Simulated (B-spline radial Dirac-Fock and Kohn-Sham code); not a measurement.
Am⁶⁰⁺: eigenvalues, ΔSCF and the reference

System: Am⁶⁰⁺, configuration [Ar] 3d10 4s2 4p5.

The density-functional columns are spherical, spin-unpolarised Dirac-Kohn-Sham results without Breit or QED terms: −ε is minus the orbital energy of the initial state and ΔSCF the difference of two total energies. The reference in the last column comes from Dirac-Fock ΔSCF + Breit + QED. All numbers are from a B-spline atomic structure program, in eV; a selection of levels is shown. The Kohn-Sham columns are given as differences from the reference. For the 1s level of heavy atoms much of the gap between ΔSCF and the reference is the Breit and QED part, -827.7 eV here; for other levels the error of the functional can be larger.

```
level  LDA −ε − DF  LDA ΔSCF − DF  Dirac-Fock
    K        -27.7         +827.2    128582.3
   L1       -218.2          -20.8     27394.0
   L2       -138.4         +109.9     26541.3
   M1       -141.7          -60.7      9554.2
   M2       -113.1          -26.7      9178.9
   M4        -81.1           +7.5      7526.8
   M5        -84.7           +0.7      7311.1
   N1        -46.0           -4.1      4575.6
 N2,3        -30.1          +10.2      4157.2
```

Values without a named source are computed, but for edge energies of neutral atoms, which are taken from tables.
